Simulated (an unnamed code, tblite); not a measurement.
Removing an electron: AlH2(OEt) (C2H7AlO). Total charge 0; singlet. Geometry: PBE-D4/def2-SVP. The unnamed code, gas phase; energy differences of separate SCF runs; the oxidised species was run as a doublet alone.

```xyz
11

Al   -1.920   -0.613   -1.178
H    -1.823   -1.911   -2.103
H    -3.304    0.054   -0.743
O    -0.485    0.100   -0.645
C     0.696    0.643   -0.147
C     1.106   -0.007    1.172
H     1.517    0.515   -0.893
H     0.575    1.742    0.004
H     2.048    0.438    1.553
H     0.320    0.136    1.941
H     1.267   -1.097    1.040
```

The xTB rows come from tblite.

```tsv
level	−HOMO (eV)	vertical IE (eV)	−LUMO (eV)	HOMO–LUMO gap (eV)
GFN2-xTB	10.91	13.86	6.20	4.71
r2SCAN-D4/def2-TZVP	6.43	9.32	1.31	5.12
PBE0-D4/def2-TZVP	7.54	9.57	0.92	6.63
```

Task: Estimate the rows for GFN1-xTB, PBE-D4/def2-TZVP.

Result: 
```json
{"level": "GFN1-xTB", "−HOMO (eV)": "11.58", "vertical IE (eV)": "14.51", "−LUMO (eV)": "6.12", "HOMO–LUMO gap (eV)": "5.47"}
{"level": "PBE-D4/def2-TZVP", "−HOMO (eV)": "6.13", "vertical IE (eV)": "9.17", "−LUMO (eV)": "1.68", "HOMO–LUMO gap (eV)": "4.45"}
```

Relaxing the oxidised species (PBE-D4/def2-SVP) changes its energy by -0.10 eV at PBE-D4/def2-TZVP, so the adiabatic ionisation energy to this nearest minimum is 9.07 eV. At PBE0-D4/def2-TZVP it is 9.41 eV.   Raw xTB energy differences between charge states are shifted by several eV; the methods need an empirical correction for them.

Timing (inputs of 11 atoms), on AMD EPYC 7R13: r2SCAN-D4/def2-TZVP single point in the unnamed code (2 runs), 2.8 to 6.5 s each on 2 threads. The times give a sense of scale. The hosts were shared with other jobs. The unnamed code was a development build.
